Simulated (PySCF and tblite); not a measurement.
Results of a calculation; reference values are marked as such.
3 regioisomers of C6H4N2:

```json
{"isomer": "A", "SMILES": "[CH:1]#[C:2][c:3]1[cH:4][cH:5][n:6][cH:7][n:8]1"}
{"isomer": "B", "SMILES": "[CH:1]#[C:2][c:3]1[n:4][cH:5][cH:6][cH:7][n:8]1"}
{"isomer": "C", "SMILES": "[CH:1]#[C:2][c:3]1[cH:4][n:5][cH:6][n:7][cH:8]1"}
```

Each isomer is a Boltzmann average at 298.15 K over at most 6 conformers: GFN2-xTB geometries, energies B3LYP/def2-SVP (IEF-PCM, tetrahydrofuran) (D3(BJ) added where defined), GFN2-xTB thermal terms. Programs: PySCF with density fitting and tblite.

Rank the isomers by free energy at 298.15 K.


| isomer | ΔG (kcal/mol) | ΔE, lowest conformer | conformers | largest weight % | rms dipole (D) |
| --- | --- | --- | --- | --- | --- |
| C | 0.0 | 0.0 | 1 | 100 | 2.41 |
| A | 0.4 | 0.8 | 1 | 100 | 2.96 |
| B | 1.4 | 1.4 | 1 | 100 | 2.77 |

Time and hardware: the run behind this (12 atoms in its input) took 2.1 min of wall time on one thread of Arm Neoverse N1, with a peak memory of 0.71 GiB. The host was shared, so the time is rough.
